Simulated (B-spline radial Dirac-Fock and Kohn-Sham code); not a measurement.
Relativistic shifts of the levels of Am⁷⁺

System: americium as Am⁷⁺, 1s2 2s2 2p6 3s2 3p6 3d10 4s2 4p6 4d10 4f14 5s2 5p6 5d10 5f3 6s2 6p5.

Both columns are ΔSCF binding energies of the configuration average from a radial B-spline solver: non-relativistic Hartree-Fock with a point nucleus, and Dirac-Fock with a finite nucleus and the Coulomb interaction alone, averaged over the two j levels with weights 2j+1.

```csv
shell,Hartree-Fock (eV),Dirac-Fock (eV),shift (eV),shift (%)
1s,108108.6,125903.5,+17794.87,+16.46
2s,19101.6,24039.9,+4938.39,+25.85
2p,18477.5,20182.6,+1705.06,+9.23
3s,5001.6,6276.9,+1275.28,+25.50
3p,4695.1,5184.1,+488.95,+10.41
3d,4128.8,4095.4,-33.38,-0.81
4s,1395.7,1745.1,+349.44,+25.04
4p,1251.4,1378.6,+127.24,+10.17
4d,984.1,969.5,-14.67,-1.49
4f,611.2,565.5,-45.72,-7.48
5s,396.9,483.1,+86.12,+21.69
5d,229.8,221.7,-8.03,-3.50
5f,111.1,100.7,-10.34,-9.31
6s,128.7,148.6,+19.85,+15.42
6p,107.7,112.7,+5.04,+4.68
```

Relativity binds 1s, 2s, 2p, 3s, 3p, 4s, 4p, 5s, 6s, 6p more strongly, among those listed most of all 2s in relative terms, and 3d, 4d, 4f, 5d, 5f more weakly, because the contracted s and p shells screen the nucleus better.

Values without a named source are computed, but for edge energies of neutral atoms, which are taken from tables.
